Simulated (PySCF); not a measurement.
Splitting trees

Geometry:
```json
{"atom": "B1", "x (Å)": "2.644", "y (Å)": "0.619", "z (Å)": "0.767"}
{"atom": "N2", "x (Å)": "1.283", "y (Å)": "0.096", "z (Å)": "0.316"}
{"atom": "C3", "x (Å)": "0.266", "y (Å)": "-0.313", "z (Å)": "-0.033"}
{"atom": "C4", "x (Å)": "-1.003", "y (Å)": "-0.849", "z (Å)": "-0.483"}
{"atom": "C5", "x (Å)": "-2.187", "y (Å)": "0.064", "z (Å)": "-0.185"}
{"atom": "F6", "x (Å)": "-3.298", "y (Å)": "-0.501", "z (Å)": "-0.647"}
{"atom": "F7", "x (Å)": "-2.325", "y (Å)": "0.258", "z (Å)": "1.121"}
{"atom": "F8", "x (Å)": "-2.039", "y (Å)": "1.246", "z (Å)": "-0.771"}
{"atom": "H9", "x (Å)": "3.312", "y (Å)": "0.715", "z (Å)": "-0.253"}
{"atom": "H10", "x (Å)": "2.426", "y (Å)": "1.698", "z (Å)": "1.299"}
{"atom": "H11", "x (Å)": "3.075", "y (Å)": "-0.219", "z (Å)": "1.546"}
{"atom": "H12", "x (Å)": "-0.965", "y (Å)": "-1.015", "z (Å)": "-1.571"}
{"atom": "H13", "x (Å)": "-1.186", "y (Å)": "-1.819", "z (Å)": "0.003"}
```

Theory: PBE0-D3(BJ)/def2-SVP structure, NMR shieldings at PBE0/pcSseg-1/GIAO, couplings computed with B3LYP/pcJ-1 (spin–dipole term only in couplings to heteroatoms), in PySCF (non-relativistic, a single conformation, no solvent model, fast rotation and ring inversion assumed for equivalent nuclei).

δ = σ(ref) − σ, references computed at the same level: $^{19}$F (σ = 177.25 ppm) against CFCl3; $^{1}$H (σ = 31.27 ppm) and $^{13}$C (σ = 184.41 ppm) vs TMS.

Spectrometer: 500 MHz for $^{1}$H. First-order analysis; couplings under 1 Hz (under 4 Hz in carbon signals) are ignored, and nearly equal couplings are merged; the smaller ones broaden or split the lines further.

**Question.** What pattern does F6/F7/F8 show ($^{19}$F)?

**Answer.** A triplet at δ -74.7: 8.1 Hz to H12/H13 (2 × $^{1}$H, 3 bonds away). Lines in Hz from the centre (relative intensity): +8.1 (1), +0.0 (2), -8.1 (1). The outer lines are 16.2 Hz apart, the sum of the couplings kept, or 0.034 ppm at this field.

**Question.** What pattern does H12/H13 show ($^{1}$H)?

**Answer.** A quartet of quartets at δ 3.06: 8.1 Hz to F6/F7/F8 (3 × $^{19}$F, 3 bonds away), 6.5 Hz to H9/H10/H11 (3 × $^{1}$H, 5 bonds away). Lines in Hz from the centre (relative intensity): +21.9 (1), +15.4 (3), +13.8 (3), +8.9 (3), +7.3 (9), +5.7 (3), +2.4 (1), +0.8 (9), -0.8 (9), -2.4 (1), -5.7 (3), -7.3 (9), -8.9 (3), -13.8 (3), -15.4 (3), -21.9 (1). The outer lines are 43.8 Hz apart, the sum of the couplings kept, or 0.088 ppm at this field.

**Question.** What pattern does C4 show in the proton-coupled $^{13}$C spectrum?

**Answer.** A triplet of quartets at δ 26.7: 144.9 Hz to H12/H13 (2 × $^{1}$H, 1 bond away), 40.5 Hz to F6/F7/F8 (3 × $^{19}$F, 2 bonds away). Lines in Hz from the centre (relative intensity): +205.7 (1), +165.2 (3), +124.7 (3), +84.2 (1), +60.8 (2), +20.2 (6), -20.2 (6), -60.8 (2), -84.2 (1), -124.7 (3), -165.2 (3), -205.7 (1). The outer lines are 411.3 Hz apart, the sum of the couplings kept, or 3.271 ppm at this field.

Hydrogens on boron are broadened and split by $^{11}$B (spin 3/2, 80 %) and 10B (spin 3).

Wall times with 13 atoms in the input: PBE0/pcSseg-1 NMR shielding, 25 s; B3LYP/pcJ-1 indirect spin-spin coupling, 1.9 min. They ran on one thread of Arm Neoverse N1. The times give a sense of scale, and aren't a controlled comparison. The hosts were shared, so the times are rough.
